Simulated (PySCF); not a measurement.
# Highest orbital energy against ionisation energy along group 16

Calculated with PySCF 2.14, no spin-orbit coupling. Each cell gives −ε(HOMO) / ΔSCF in eV; NIST values include spin-orbit coupling, (s) semi-empirical, (t) theoretical.

```json
{"species": "O⁺ (aug-cc-pCVTZ-DK, spin-free X2C)", "UHF": "36.183 / 34.550", "LDA": "26.428 / 35.562", "PBE": "26.363 / 35.264", "PBE0": "28.966 / 35.295", "r2SCAN": "27.277 / 35.460", "NIST (lowest levels)": "35.121"}
{"species": "S⁺ (aug-cc-pCVTZ-DK, spin-free X2C)", "UHF": "23.451 / 22.708", "LDA": "17.876 / 23.387", "PBE": "17.916 / 23.309", "PBE0": "19.483 / 23.375", "r2SCAN": "18.453 / 23.507", "NIST (lowest levels)": "23.338"}
{"species": "Te⁺ (aug-cc-pwCVTZ-DK3, spin-free X2C)", "UHF": "18.829 / 18.336", "LDA": "14.599 / 18.932", "PBE": "14.535 / 18.745", "PBE0": "15.798 / 18.847", "r2SCAN": "14.984 / 18.988", "NIST (lowest levels)": "18.6 ± 0.4"}
{"species": "Po⁺ (aug-cc-pwCVTZ-DK3, spin-free X2C)", "UHF": "17.929 / 17.476", "LDA": "13.920 / 18.056", "PBE": "13.818 / 17.838", "PBE0": "15.028 / 17.942", "r2SCAN": "14.265 / 18.073", "NIST (lowest levels)": "19.3 ± 1.7 (s)"}
```

How far is −ε(HOMO) from ΔSCF on average for each method, and why?

UHF 0.83 eV; LDA -5.78 eV; PBE -5.63 eV; PBE0 -4.05 eV; r2SCAN -5.26 eV. Hartree-Fock orbital energies lack relaxation and so exceed the ΔSCF value; semilocal functionals have convex E(N) from self-interaction, so their HOMO lies far too high; exact exchange moves hybrids part of the way back.
